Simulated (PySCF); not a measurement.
This PySCF input asks for the NMR shieldings of SMILES BC/C(C)=C(/C)CC, C$_{7}$H$_{15}$B; the geometry comes from PBE0-D3(BJ)/def2-SVP.

```python
import basis_set_exchange as bse
import numpy as np
from pyscf import gto, dft
from pyscf.prop import nmr

atoms = """
B    -1.579420   -0.655025   -0.708071
C    -1.740755   -0.656811    0.948219
C    -0.847987    0.382549    0.468359
C    -1.326259    1.804806    0.520468
C     0.206997   -0.026823   -0.363340
C     0.877462    0.951936   -1.293372
C     1.040466   -1.255486   -0.050746
C     2.294151   -0.904459    0.745672
H    -1.209578   -1.725995   -1.117999
H    -2.282401    0.032058   -1.413619
H    -2.659867   -0.302326    1.419741
H    -1.331291   -1.563166    1.398120
H    -1.050935    2.389174   -0.365326
H    -0.865607    2.287705    1.398212
H    -2.416434    1.850777    0.644451
H     0.155019    1.600861   -1.804897
H     1.438715    0.407942   -2.067500
H     1.596001    1.598991   -0.762791
H     1.323288   -1.745466   -0.996594
H     0.449526   -1.991860    0.509427
H     2.033531   -0.413981    1.696790
H     2.872371   -1.810768    0.981736
H     2.960493   -0.226298    0.191106
"""
names = dict.fromkeys(["B", "C", "H"], "pcSseg-1")
basis = {el: gto.basis.parse(bse.get_basis(n, elements=[el], fmt="nwchem")) for el, n in names.items()}
mol = gto.M(atom=atoms, basis=basis, charge=0, verbose=0)
mf = dft.RKS(mol, xc="PBE0")
mf.grids.level = 2
mf.grids.alignment = dft.numint.BLKSIZE   # the property module wants whole blocks of grid points
mf.conv_tol = 1e-9
mf.kernel()

calc = nmr.RKS(mf)   # GIAO
C = mf.mo_coeff
Co = C[:, mf.mo_occ > 0]
resp = mf.gen_response(singlet=True, hermi=2)
def vind(x):   # induced exchange potential for any number of trial vectors
    d = np.einsum("pi,xij,qj->xpq", C, 2 * x.reshape(-1, C.shape[1], Co.shape[1]), Co, optimize=True)
    return np.einsum("xpq,pi,qj->xij", resp(d - d.transpose(0, 2, 1)), C, Co, optimize=True).ravel()
mo1, _ = nmr.rhf.solve_mo1(calc, with_cphf=vind)
sigma = calc.kernel(mo1)
for i, s in enumerate(sigma):   # ppm
    print("%2d %-2s %9.2f" % (i, mol.atom_pure_symbol(i), np.trace(s) / 3))
```

Question: What are the results?

Answer: 
```
 0 B     139.14
 1 C     141.78
 2 C      63.19
 3 C     158.03
 4 C      65.73
 5 C     163.02
 6 C     146.40
 7 C     167.70
 8 H      29.75
 9 H      31.74
10 H      28.90
11 H      29.14
12 H      29.19
13 H      29.42
14 H      29.86
15 H      29.33
16 H      29.70
17 H      29.25
18 H      29.37
19 H      29.61
20 H      30.78
21 H      30.31
22 H      30.14
```

These numbers come from an equivalent density-fitted implementation of the same equations, which agrees with the script to about 0.01 ppm for H and up to a few tenths of a ppm for heavy atoms, so last digits may differ.

Size and cost of the density-fitted run: 211 basis functions, 29 s wall time on 1 thread of an Arm Neoverse V2, shared host; peak memory 1 GiB.
